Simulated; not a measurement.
The numbers below are computed, except where a source is named.
V3+, configuration [Ar] 3d2. Level of theory: non-relativistic Kohn-Sham, TASK exchange with Perdew-Wang LDA correlation, spin-polarised, spherical densities, point nucleus; open shells are filled with parallel spins first; meta-GGA in the generalised Kohn-Sham scheme (a radial shooting solver on a logarithmic mesh with Libxc functionals).

Unscreened Slater integrals over Kohn-Sham orbitals (eV). They are taken over the spin-up orbitals.

integral,value
"F0(3d,3d)",21.884
"F2(3d,3d)",10.447
"F4(3d,3d)",6.5690
"F0(3d,3p)",23.115
"F2(3d,3p)",11.186
"G1(3d,3p)",13.912
"G3(3d,3p)",8.4940
"F0(3d,3s)",23.620
"G2(3d,3s)",10.652
"F0(3d,2p)",29.923
"F2(3d,2p)",5.5160
"G1(3d,2p)",3.9488
"G3(3d,2p)",2.2337
"F0(3p,3p)",24.654
"F2(3p,3p)",12.431
"F0(3p,3s)",25.215
"G1(3p,3s)",16.795
"F0(3p,2p)",33.430
"F2(3p,2p)",6.5355
"G0(3p,2p)",2.5772
"G2(3p,2p)",2.6722
"F0(3s,3s)",25.829
"F0(3s,2p)",34.353
"G1(3s,2p)",2.8065
"F0(2p,2p)",90.383
"F2(2p,2p)",42.474

Derived for the open shells (J is the average intra-shell exchange parameter used in DFT+U). 3d: Racah B = F2/49 - 5 F4/441 = 0.1387 eV, C = 35 F4/441 = 0.5213 eV, C/B = 3.76, F4/F2 = 0.629, J = (F2 + F4)/14 = 1.215 eV.

Timing: the run behind this needed 0.07 s of wall time on one thread (processor not recorded).
